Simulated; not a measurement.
H2BS, SMILES `B[S+]` (charge 1, multiplicity 3).

Cartesian coordinates (Å):
```xyz
4

B     -0.2040     0.0068    -0.3886
S      1.6302    -0.0541     0.0079
H     -0.7012     1.0858    -0.3910
H     -0.7251    -1.0385    -0.6064
```
Charge +1, spin multiplicity 3.

Frozen-core energies in 6-31g from the program at a geometry from B3LYP-D3(BJ)/def2-TZVP; the HF reference has <S^2> = 2.01 and the T1 diagnostic is 0.018.

```
level     energy (Ha)  difference from CCSDTQ (mHa)
--------  -----------  ----------------------------
HF         -422.97706                         91.99
MP2        -423.04609                         22.97
CCSD       -423.06677                          2.29
CCSD(T)    -423.06850                          0.56
CCSDT      -423.06903                          0.02
CCSDT(Q)   -423.06905                          0.00
CCSDTQ     -423.06905                          0.00
```
